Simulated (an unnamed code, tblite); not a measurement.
Cost and result up the ladder for `CN(C)C#CC#CC#CC#CC#CC#CC#CC#N` (25 atoms). Total charge 0; singlet. Geometry: PBE-D4/def2-SVP.

The unnamed code on 8 threads of Arm Neoverse V1 on a shared host; xTB runs through tblite. Times are rough, summed over both states, and most runs start from the orbitals of an earlier one. No level here is sound enough to serve as a yardstick. The other state is a triplet.

The xTB rows come from tblite. Single mean-field runs in def2-TZVP are fitted with def2-universal-jkfit.

xTB has no spin-polarisation term.

| level | functions | wall time | vertical triplet (eV) | remarks |
| --- | --- | --- | --- | --- |
| GFN2-xTB | 82 | – | 1.33 | – |
| GFN1-xTB | 88 | – | 1.34 | – |
| PBE-D4/def2-TZVP (with forces) | 625 | 42 s | 1.16 | – |
| PBE0-D4/def2-TZVP | 625 | 1.9 min | 1.22 | spin-contaminated (⟨S²⟩ 2.15) (triplet) |
